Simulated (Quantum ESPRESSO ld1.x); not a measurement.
Po+, 83 electrons, occupied as [Hg] 6p2 6f1 (not the ground configuration). All-electron calculation, Dirac Kohn-Sham, revPBE, spin-unpolarised, spherical densities, point nucleus; open shells fill j = l - 1/2 first. Program: ld1.x of Quantum ESPRESSO 7.5.

Spin-orbit splittings of the eigenvalues, e(l+1/2) - e(l-1/2), with zeta = 2 splitting/(2l+1) and mean radii in bohr:

2p: occ. 6; splitting (eV) 2457; zeta (eV) 1638; <r> j=l-1/2 0.05291; <r> j=l+1/2 0.06208
3p: occ. 6; splitting (eV) 552.0; zeta (eV) 368.0; <r> j=l-1/2 0.1587; <r> j=l+1/2 0.1754
3d: occ. 10; splitting (eV) 116.5; zeta (eV) 46.61; <r> j=l-1/2 0.1521; <r> j=l+1/2 0.1571
4p: occ. 6; splitting (eV) 136.9; zeta (eV) 91.29; <r> j=l-1/2 0.3704; <r> j=l+1/2 0.4052
4d: occ. 10; splitting (eV) 25.54; zeta (eV) 10.22; <r> j=l-1/2 0.4079; <r> j=l+1/2 0.4189
4f: occ. 14; splitting (eV) 5.977; zeta (eV) 1.708; <r> j=l-1/2 0.4261; <r> j=l+1/2 0.4321
5p: occ. 6; splitting (eV) 27.11; zeta (eV) 18.07; <r> j=l-1/2 0.8596; <r> j=l+1/2 0.9470
5d: occ. 10; splitting (eV) 3.452; zeta (eV) 1.381; <r> j=l-1/2 1.149; <r> j=l+1/2 1.188
6p: occ. 2; splitting (eV) 3.113; zeta (eV) 2.075; <r> j=l-1/2 2.326; <r> j=l+1/2 2.594
6f: occ. 1; splitting (eV) 0.004395; zeta (eV) 0.001256; <r> j=l-1/2 13.04; <r> j=l+1/2 13.05

Timing: the calculation behind this took 1.1 s of wall time on one thread (processor not recorded).
